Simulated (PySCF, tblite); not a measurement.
Parent: `[CH:1]#[C:2][P@:3](=[O:4])([OH:5])[CH2:6][CH3:7]` with C2–P3–O5–H 114°, C2–P3–C6–C7 55°, C4H7O2P.

The geometries are computed with GFN2-xTB (gas phase). One conformer each, not checked by frequencies here.

```tsv
coordinate of the parent	value
C1≡C2	1.200 Å
C2–P3	1.781 Å
P3=O4	1.466 Å
P3–O5	1.612 Å
P3–C6	1.828 Å
C6–C7	1.519 Å
C1–C2–P3	176.3°
C2–P3–O4	114.7°
C2–P3–O5	103.6°
C2–P3–C6	104.3°
O4–P3–O5	111.5°
O4–P3–C6	117.3°
O5–P3–C6	103.8°
P3–C6–C7	111.8°
```

How does the shared frame change in `[CH:1]#[C:2][P@@:3](=[O:4])([OH:5])[c:6]1[cH:7][cH:8][c:9]([Cl:10])[cH:11][cH:12]1` with C2–P3–O5–H -118°, C2–P3–C6–C7 -52°, C8H6ClO2P? Atoms pair as C1 = C1, C2 = C2, P3 = P3, O4 = O4, O5 = O5 (parent first).

```tsv
parent	relative	value in the relative	change
C1≡C2	C1≡C2	1.200 Å	0.000
C2–P3	C2–P3	1.779 Å	-0.002
P3=O4	P3=O4	1.464 Å	-0.002
P3–O5	P3–O5	1.613 Å	+0.001
C1–C2–P3	C1–C2–P3	177.5°	+1.2
C2–P3–O4	C2–P3–O4	115.6°	+0.9
C2–P3–O5	C2–P3–O5	102.9°	-0.7
O4–P3–O5	O4–P3–O5	112.1°	+0.6
```

No shared bond changes by more than 0.004 Å. Bonds of the relative outside the shared frame: P3–C6 1.811, C6–C7 1.387, C7–C8 1.382, C8–C9 1.389, C9–Cl10 1.726, C9–C11 1.387, C11–C12 1.383, C6–C12 1.386 Å. Point group C1 → C1.

How does the shared frame change in `[CH3:1][C:2]#[C:3][P@@:4](=[O:5])([OH:6])[CH2:7][CH3:8]` with C3–P4–O6–H -111°, C3–P4–C7–C8 66°, C5H9O2P? Atoms pair as C1 = C2, C2 = C3, P3 = P4, O4 = O5, O5 = O6, C6 = C7, C7 = C8 (parent first).

```tsv
parent	relative	value in the relative	change
C1≡C2	C2≡C3	1.203 Å	+0.003
C2–P3	C3–P4	1.773 Å	-0.008
P3=O4	P4=O5	1.467 Å	+0.001
P3–O5	P4–O6	1.615 Å	+0.003
P3–C6	P4–C7	1.829 Å	+0.001
C6–C7	C7–C8	1.519 Å	0.000
C1–C2–P3	C2–C3–P4	176.1°	-0.2
C2–P3–O4	C3–P4–O5	114.8°	+0.1
C2–P3–O5	C3–P4–O6	104.0°	+0.4
C2–P3–C6	C3–P4–C7	105.1°	+0.8
O4–P3–O5	O5–P4–O6	111.6°	+0.1
O4–P3–C6	O5–P4–C7	116.8°	-0.5
O5–P3–C6	O6–P4–C7	103.2°	-0.6
P3–C6–C7	P4–C7–C8	108.8°	-3.0
```

Of the parent's bonds, C2–P3 changes most (-0.008 Å). Bonds of the relative outside the shared frame: C1–C2 1.443 Å. Point group C1 → C1.

Cost: one of the runs behind this, the PBE0/pcSseg-1 NMR shielding run (17 atoms in its input), took 1.7 min on one thread (processor not recorded).
